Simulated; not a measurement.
Charge is removed step by step from the 6s down level of the plutonium ion Pu+, starting from [Xe] 4f14 5d10 5f6 6s(up 1, down 1) 6p6 7s1. All-electron calculation, scalar-relativistic Kohn-Sham, PBE, spin-polarised, spherical densities, finite nucleus; open shells are filled with parallel spins first (spin-orbit coupling, left out, can overturn this in heavy ions); Fermi nuclear charge, rms radius 5.8948 fm. Program: a radial shooting solver on a logarithmic mesh with Libxc functionals.

| removed (e) | E - E(0) (eV) | eigenvalue (eV) | E minus straight line (eV) |
|---|---|---|---|
| 0 | 0.000 | -52.864 | 0.000 |
| 0.25 | 13.534 | -55.550 | -1.048 |
| 0.5 | 27.752 | -58.335 | -1.412 |
| 0.75 | 42.678 | -61.201 | -1.069 |
| 1 | 58.328 | -64.135 | 0.000 |

Removing the whole electron costs 58.328 eV by Delta-SCF, against 52.864 eV from minus the eigenvalue at the starting occupation. Slater's transition state (half an electron removed) gives 58.335 eV. Integrating minus the eigenvalue over the occupation (Janak's theorem) gives 58.389 eV. In this scalar-relativistic scheme the density is built from large components alone, so the theorem holds only approximately. The mean slope of the eigenvalue, de/dn, is 11.3 eV per electron.

Timing: 5 timed runs behind this took 0.29 to 0.31 s of wall time each (median 0.31 s), on one thread (processor not recorded).
